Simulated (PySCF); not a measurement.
**Structure elucidation problem**

An unknown has the formula C$_{3}$H$_{10}$Si$_{2}$. Its calculated NMR data are:

¹H NMR (500 MHz, computed): δ 3.80 (m, 2H), 3.44 (t, 3H), 0.74 (m, 2H), 0.22 (m, 2H), -0.35 (m, 1H).

¹³C{¹H} NMR (computed): δ 5.8 (CH2, 2C), -6.6 (CH).

- GFN2-xTB geometry
- GIAO PBE0/pcSseg-1 shieldings
- program: PySCF 2.14.0 with density-fitted response routines
- one conformer, averaged over atoms made equivalent by symmetry, fast rotation or ring inversion, no solvent model, non-relativistic Hamiltonian

Chemical shifts δ = σref − σ; ¹H (σref 31.72) and ¹³C (σref 186.93) against TMS, all at this level.

Problem. Which of these isomers gave the spectra?
A. C[SiH2]/C=C\[SiH3]
B. [SiH3][SiH2]C1CC1
C. [SiH3]C[SiH]1CC1

Solution. B. 

- The formula gives 1 degree of unsaturation (1 ring in the answer).
- 2 carbon signals for 3 carbons: some carbons are equivalent by symmetry or fast rotation.
- Carbon types of the structure: 1 × CH, 2 × CH2, leaving 5 H on heteroatoms.
- δC 5.8, -6.6: three-membered-ring carbon; carbons of three-membered rings are unusually shielded.
- δH 3.80: hydrogen on a silicon bonded to C, Si.
- δH 3.44: hydrogen on a silicon bonded to Si.
- δH 0.74, 0.22, -0.35: hydrogen on a three-membered-ring carbon; cyclopropane-type protons are shielded by the ring.

The others: C[SiH2]/C=C\[SiH3] would give 3 carbon signals, not 2; [SiH3]C[SiH]1CC1 has carbons computed at -3.3, -13.8, with a different DEPT pattern.

Shifts are as computed. Against solution values, carbons near 30 ppm lie about +3 ppm off and those near 130 ppm about +5 ppm. Of 1211 compounds with measured shifts, 218 miss one by over three times the rms of a fit or turn the order of signals round; such compounds aren't used in these exercises. No couplings were computed; multiplicities are counted from neighbouring protons, with m where these are inequivalent, close in shift, in a saturated or five-membered ring or joined by F or P, and br s for small geminal =CH2 splittings.

Timing: 3 timed runs behind this (PBE0/pcSseg-1 NMR shielding; inputs of 15 atoms) took 14 to 25 s of wall time each, on one thread of Intel Xeon at 2.6 GHz (where recorded). Some hosts were shared with other jobs, which can slow a run.
